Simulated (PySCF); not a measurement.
Here is a job for PySCF.
```python
from pyscf import gto, scf, dft

mol = gto.M(
    atom='''
B    -0.000000   -0.000000   -0.840644
N     0.000000    0.000000    0.401292
H     0.000000    0.000000    1.394176
''',
    basis='def2-tzvp',
    charge=0,
    spin=1,
    verbose=3,
)

mf = dft.UKS(mol)
mf.xc = 'b3lyp'
mf.kernel()
```

**Question.** What number of basis functions does B3LYP/def2-TZVP run with PySCF give?

**Answer.** 68

**Question.** Predict the Mulliken (on the basis functions themselves) charges in atom order from B3LYP/def2-TZVP.

**Answer.** B1 -0.02, N2 -0.24, H3 0.26

**Question.** Estimate the nuclear repulsion energy that B3LYP/def2-TZVP returns for this input.

**Answer.** 19.8279 Eh

These values belong to the state on which the SCF converged, which isn't shown to be the lowest.
